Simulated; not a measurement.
Born–Oppenheimer molecular dynamics of CH6ClMgNO (11 atoms, charge 0, multiplicity 1). It starts from a rough guess of a transition structure, not a stationary point.

Computed with UKS PBE/STO-3G.

```yaml
ensemble: NVE (velocity Verlet)
time_step: 0.5 fs
steps_asked: 150
starting_velocities_drawn_for: 1000 K
seed: 618207
```

Frames 1 fs apart, positions in Å, forces in eV/Å.

Velocities at 60 fs (Å/ps):

```
Mg 18.09 3.48 -1.89
O 3.32 24.01 8.05
C 1.06 -18.51 -2.65
Cl -6.94 -4.90 1.52
H 33.02 -20.99 -47.64
N -17.78 3.50 -6.62
H 17.48 -16.92 -5.94
H -50.61 -21.33 -6.83
H -25.15 -17.32 -13.96
H 36.98 -27.93 62.73
H -22.17 -16.11 -0.21
```

```xyz
11
Properties=species:S:1:pos:R:3:forces:R:3 time_fs=60 energy_less_start_eV=-1.248 T=2067
Mg -1.082 0.515 0.314 -3.29 -0.06 1.42
O -0.414 -0.801 -0.791 -1.14 -1.26 -0.83
C 0.587 0.136 -0.994 3.57 2.99 -1.91
Cl -3.285 0.889 0.141 1.70 0.14 0.28
H -0.086 -1.095 0.404 0.01 -1.26 -0.83
N -0.170 -0.838 1.501 -0.75 -0.50 1.47
H 0.870 1.041 -0.248 -0.72 -1.23 0.15
H 0.396 0.723 -1.884 -0.66 0.97 -1.41
H 1.609 -0.203 -1.253 0.59 -0.97 0.48
H 0.780 -1.096 1.844 0.51 0.47 0.85
H -0.768 -1.666 1.816 0.18 0.72 0.32
11
Properties=species:S:1:pos:R:3:forces:R:3 time_fs=61 energy_less_start_eV=-1.052 T=1902
Mg -1.065 0.519 0.312 -3.80 0.32 1.80
O -0.411 -0.777 -0.783 -1.75 -2.71 -1.08
C 0.590 0.118 -0.998 3.36 4.40 -2.77
Cl -3.292 0.884 0.142 1.93 0.12 0.27
H -0.053 -1.122 0.354 -0.38 -0.94 0.46
N -0.188 -0.834 1.495 2.01 -2.00 2.08
H 0.884 1.018 -0.254 -0.67 -1.11 0.13
H 0.343 0.706 -1.897 -0.12 0.72 -0.78
H 1.587 -0.226 -1.265 1.20 -1.15 0.17
H 0.816 -1.121 1.909 -2.16 1.24 -0.33
H -0.789 -1.678 1.817 0.38 1.10 0.04
11
Properties=species:S:1:pos:R:3:forces:R:3 time_fs=62 energy_less_start_eV=-0.690 T=1595
Mg -1.049 0.522 0.311 -4.25 0.66 2.17
O -0.409 -0.755 -0.776 -2.26 -4.05 -1.31
C 0.595 0.105 -1.004 3.17 5.38 -3.80
Cl -3.298 0.879 0.144 2.13 0.10 0.26
H -0.024 -1.157 0.308 -0.77 -0.51 1.34
N -0.204 -0.833 1.490 3.48 -2.81 2.37
H 0.892 0.985 -0.258 -0.50 -0.82 0.17
H 0.289 0.696 -1.917 0.57 0.36 -0.01
H 1.577 -0.259 -1.276 1.39 -1.11 -0.07
H 0.832 -1.134 1.972 -3.35 1.61 -1.06
H -0.807 -1.680 1.819 0.38 1.20 -0.06
11
Properties=species:S:1:pos:R:3:forces:R:3 time_fs=63 energy_less_start_eV=-0.423 T=1367
Mg -1.035 0.526 0.311 -4.62 0.93 2.49
O -0.409 -0.736 -0.770 -2.54 -5.15 -1.49
C 0.602 0.095 -1.012 3.14 5.53 -4.66
Cl -3.303 0.874 0.146 2.28 0.10 0.25
H -0.002 -1.198 0.275 -1.10 0.00 1.74
N -0.218 -0.833 1.487 4.16 -3.01 2.44
H 0.895 0.944 -0.260 -0.19 -0.38 0.27
H 0.240 0.690 -1.938 1.25 0.09 0.59
H 1.580 -0.302 -1.286 1.05 -0.82 -0.17
H 0.816 -1.132 2.025 -3.60 1.70 -1.43
H -0.821 -1.671 1.820 0.16 1.01 -0.03
11
Properties=species:S:1:pos:R:3:forces:R:3 time_fs=64 energy_less_start_eV=-0.368 T=1319
Mg -1.022 0.531 0.312 -4.90 1.11 2.74
O -0.410 -0.720 -0.764 -2.51 -5.89 -1.67
C 0.613 0.090 -1.025 3.14 4.80 -5.13
Cl -3.308 0.869 0.147 2.39 0.10 0.25
H 0.009 -1.238 0.258 -1.29 0.56 1.76
N -0.229 -0.835 1.486 4.25 -2.70 2.26
H 0.896 0.899 -0.259 0.21 0.15 0.40
H 0.203 0.684 -1.953 1.78 0.00 0.87
H 1.592 -0.353 -1.299 0.36 -0.32 -0.13
H 0.767 -1.113 2.064 -3.19 1.59 -1.48
H -0.834 -1.651 1.821 -0.24 0.59 0.11
11
Properties=species:S:1:pos:R:3:forces:R:3 time_fs=65 energy_less_start_eV=-0.488 T=1420
Mg -1.012 0.535 0.314 -5.09 1.21 2.90
O -0.412 -0.707 -0.760 -2.22 -6.20 -1.89
C 0.625 0.089 -1.041 2.98 3.49 -5.02
Cl -3.313 0.864 0.149 2.47 0.12 0.26
H 0.008 -1.273 0.258 -1.32 1.10 1.57
N -0.238 -0.839 1.486 3.52 -2.00 1.64
H 0.899 0.856 -0.255 0.62 0.63 0.49
H 0.183 0.679 -1.960 2.09 0.06 0.85
H 1.608 -0.408 -1.313 -0.36 0.26 -0.06
H 0.687 -1.080 2.089 -1.96 1.25 -1.03
H -0.849 -1.627 1.823 -0.73 0.09 0.28
11
Properties=species:S:1:pos:R:3:forces:R:3 time_fs=66 energy_less_start_eV=-0.628 T=1538
Mg -1.004 0.540 0.318 -5.17 1.22 2.95
O -0.416 -0.698 -0.756 -1.74 -6.08 -2.15
C 0.641 0.091 -1.062 2.64 2.00 -4.18
Cl -3.316 0.860 0.151 2.52 0.13 0.27
H -0.006 -1.298 0.273 -1.16 1.52 1.26
N -0.244 -0.844 1.487 1.46 -1.12 0.27
H 0.908 0.818 -0.246 0.92 0.88 0.39
H 0.183 0.674 -1.959 2.14 0.26 0.54
H 1.621 -0.460 -1.327 -0.85 0.77 -0.02
H 0.589 -1.035 2.105 0.35 0.67 0.29
H -0.870 -1.601 1.827 -1.11 -0.24 0.38
11
Properties=species:S:1:pos:R:3:forces:R:3 time_fs=67 energy_less_start_eV=-0.650 T=1560
Mg -0.997 0.546 0.322 -5.16 1.18 2.84
O -0.421 -0.692 -0.754 -1.19 -5.56 -2.41
C 0.658 0.094 -1.086 2.23 0.60 -2.57
Cl -3.319 0.855 0.153 2.54 0.15 0.29
H -0.030 -1.308 0.300 -0.79 1.72 0.86
N -0.249 -0.850 1.489 -1.58 -0.49 -1.74
H 0.926 0.789 -0.234 1.04 0.83 0.03
H 0.203 0.671 -1.953 1.90 0.59 -0.04
H 1.626 -0.504 -1.341 -1.05 1.11 -0.04
H 0.495 -0.983 2.124 3.22 0.08 2.45
H -0.903 -1.577 1.835 -1.16 -0.22 0.33
11
Properties=species:S:1:pos:R:3:forces:R:3 time_fs=68 energy_less_start_eV=-0.748 T=1647
Mg -0.993 0.552 0.327 -5.08 1.13 2.57
O -0.426 -0.690 -0.754 -0.63 -4.70 -2.65
C 0.677 0.098 -1.112 1.79 -0.60 -0.43
Cl -3.321 0.850 0.155 2.55 0.17 0.32
H -0.062 -1.302 0.335 -0.25 1.61 0.37
N -0.255 -0.857 1.489 -3.23 -0.48 -2.38
H 0.954 0.768 -0.222 0.99 0.59 -0.52
H 0.241 0.675 -1.947 1.42 1.02 -0.80
H 1.620 -0.539 -1.356 -0.95 1.24 -0.14
H 0.431 -0.930 2.166 4.21 -0.06 3.50
H -0.946 -1.556 1.846 -0.82 0.08 0.17
11
Properties=species:S:1:pos:R:3:forces:R:3 time_fs=69 energy_less_start_eV=-1.056 T=1905
Mg -0.991 0.559 0.334 -4.96 1.07 2.18
O -0.432 -0.691 -0.755 -0.11 -3.60 -2.83
C 0.697 0.101 -1.138 1.21 -1.43 1.66
Cl -3.323 0.846 0.157 2.54 0.19 0.35
H -0.097 -1.281 0.373 0.40 1.13 -0.32
N -0.263 -0.864 1.488 -2.28 -0.53 0.11
H 0.991 0.752 -0.214 0.82 0.29 -1.09
H 0.293 0.688 -1.950 0.89 1.39 -1.46
H 1.606 -0.561 -1.372 -0.56 1.09 -0.28
H 0.405 -0.878 2.240 2.33 -0.03 1.69
H -0.997 -1.533 1.859 -0.26 0.43 -0.02
11
Properties=species:S:1:pos:R:3:forces:R:3 time_fs=70 energy_less_start_eV=-1.197 T=2025
Mg -0.990 0.566 0.341 -4.80 0.97 1.75
O -0.439 -0.694 -0.758 0.37 -2.43 -2.91
C 0.719 0.103 -1.163 0.30 -1.56 3.04
Cl -3.324 0.841 0.160 2.51 0.20 0.38
H -0.127 -1.249 0.409 1.01 0.37 -1.22
N -0.273 -0.871 1.487 -0.94 0.01 3.74
H 1.036 0.740 -0.217 0.59 0.01 -1.50
H 0.353 0.714 -1.965 0.54 1.39 -1.58
H 1.587 -0.573 -1.391 0.06 0.66 -0.47
H 0.401 -0.826 2.329 0.04 -0.29 -1.02
H -1.050 -1.507 1.872 0.32 0.67 -0.20
11
Properties=species:S:1:pos:R:3:forces:R:3 time_fs=71 energy_less_start_eV=-1.092 T=1939
Mg -0.992 0.573 0.349 -4.60 0.81 1.35
O -0.444 -0.698 -0.762 0.83 -1.31 -2.89
C 0.741 0.104 -1.186 -0.84 -0.92 3.34
Cl -3.324 0.837 0.162 2.48 0.22 0.39
H -0.148 -1.214 0.432 1.41 -0.38 -2.08
N -0.283 -0.878 1.488 -0.36 0.87 6.34
H 1.087 0.727 -0.234 0.34 -0.18 -1.67
H 0.419 0.753 -1.996 0.44 0.83 -0.99
H 1.568 -0.579 -1.415 0.78 0.04 -0.67
H 0.398 -0.777 2.409 -1.23 -0.68 -2.78
H -1.100 -1.474 1.883 0.76 0.71 -0.35
```

Of the whole run (75 fs, mean temperature of the second half 1852 K): The conserved energy stayed within 0.6 meV per atom of its start (net change -0.46 meV per atom), so the integration is sound. The kinetic energy rose, since the run started high on the potential surface and went downhill. A run of 0.075 ps of so small a system gives no equilibrium averages. The orbitals were unrestricted but ended closed-shell. Limits of this set-up: minimal basis.

Run time: 4.7 min on 1 thread of Intel(R) Xeon(R) 6975P-C (Granite Rapids), on a shared host, peak memory 0.14 GiB.
